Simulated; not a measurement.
A run for the program: R-PBE/cc-pVTZ on BFH4O (SMILES BF.O), a point of a bond scan (R = 1.201 Å).

Input:
```yaml
crystal:
  periodic: [false, false, false]
  atoms:
    - {symbol: B, position_ang: [-0.69712148, 0.24214872, 0.15347662]}
    - {symbol: H, position_ang: [-0.93346097, 0.39114783, 1.32104340]}
    - {symbol: H, position_ang: [-1.54976694, -0.17853158, -0.57952617]}
    - {symbol: F, position_ang: [0.15679436, 1.16836710, -0.40105240]}
    - {symbol: O, position_ang: [0.34632678, -1.19622151, 0.24625223]}
    - {symbol: H, position_ang: [1.12413546, -0.97129229, 0.77640151]}
    - {symbol: H, position_ang: [0.66293638, -1.39759941, -0.64584812]}
basis:
  gaussian:
    orbitals: cc-pVTZ
    pivot_positions_ang: [[-0.69712148, 0.24214872, 0.15347662], [-0.93346097, 0.39114783, 1.32104340], [-1.54976694, -0.17853158, -0.57952617], [0.15679436, 1.16836710, -0.40105240], [0.34632678, -1.19622151, 0.24625223], [1.12413546, -0.97129229, 0.77640151], [0.66293638, -1.39759941, -0.64584812]]
hamiltonian:
  xc: {name: PBE}
scf: {lower_state_search: off}
output: {orbitals: {seedname: ./end}}
```

Task: Predict the final total energy.

Result: -202.2187 hartree.
